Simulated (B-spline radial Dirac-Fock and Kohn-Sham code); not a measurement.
**Elastic scattering of 151 keV electrons by the free actinium atom**

These are calculated numbers from a radial finite-basis atomic code; the model is relativistic (Dirac) partial waves in the static field of the Dirac-Fock atom with Furness-McCarthy exchange, without polarisation or absorption potentials.

Input file task.json (cfg lists n, l and occupation; rrms is the nuclear radius in fm):

```json
{"items": [{
  "Z": 89,
  "q": 0,
  "cfg": [[1, 0, 2], [2, 0, 2], [2, 1, 6], [3, 0, 2], [3, 1, 6], [3, 2, 10], [4, 0, 2], [4, 1, 6], [4, 2, 10], [4, 3, 14], [5, 0, 2], [5, 1, 6], [5, 2, 10], [6, 0, 2], [6, 1, 6], [6, 2, 1], [7, 0, 2]],
  "A": 227,
  "rrms": 5.6697,
  "do": "elastic",
  "energies": [[151000.0, 0]],
  "theta": [5, 10, 15, 20, 25, 30, 35, 40, 45, 50, 55, 60, 65, 70, 75, 80, 85, 90, 95, 100, 105, 110, 115, 120, 125, 130, 135, 140, 145, 150, 155, 160, 165, 170, 175]
}]}
```

Command: `python xray2_run.py task.json out`

| θ (°) | dσ/dΩ (a₀²/sr) | Sherman function |
| --- | --- | --- |
| 5 | 1.93 | 0.000 |
| 10 | 0.192 | 0.001 |
| 15 | 0.0460 | 0.004 |
| 20 | 0.0165 | 0.011 |
| 25 | 0.00749 | 0.019 |
| 30 | 0.00395 | 0.027 |
| 35 | 0.00233 | 0.032 |
| 40 | 0.00150 | 0.031 |
| 45 | 0.00104 | 0.023 |
| 50 | 0.000754 | 0.006 |
| 55 | 0.000572 | -0.018 |
| 60 | 0.000449 | -0.048 |
| 65 | 0.000361 | -0.085 |
| 70 | 0.000296 | -0.125 |
| 75 | 0.000247 | -0.169 |
| 80 | 0.000209 | -0.214 |
| 85 | 0.000179 | -0.261 |
| 90 | 0.000155 | -0.306 |
| 95 | 0.000136 | -0.350 |
| 100 | 0.000120 | -0.390 |
| 105 | 0.000107 | -0.427 |
| 110 | 9.56e-05 | -0.457 |
| 115 | 8.64e-05 | -0.482 |
| 120 | 7.86e-05 | -0.499 |
| 125 | 7.21e-05 | -0.507 |
| 130 | 6.66e-05 | -0.506 |
| 135 | 6.19e-05 | -0.495 |
| 140 | 5.81e-05 | -0.473 |
| 145 | 5.48e-05 | -0.442 |
| 150 | 5.22e-05 | -0.401 |
| 155 | 5.00e-05 | -0.350 |
| 160 | 4.83e-05 | -0.291 |
| 165 | 4.70e-05 | -0.225 |
| 170 | 4.61e-05 | -0.153 |
| 175 | 4.56e-05 | -0.078 |

The total elastic cross section is 0.893 a₀², the first transport cross section 0.00345 a₀² and the second, weighted with (3/2) sin²θ, 0.00767 a₀². The mean deflection is ⟨1 − cos θ⟩ = 0.00386, and 0.060 % of the collisions scatter beyond 90°.

Phase shifts modulo π (rad) for κ = −1 to −5: 1.141, -0.020, -0.567, -0.917, -1.170.
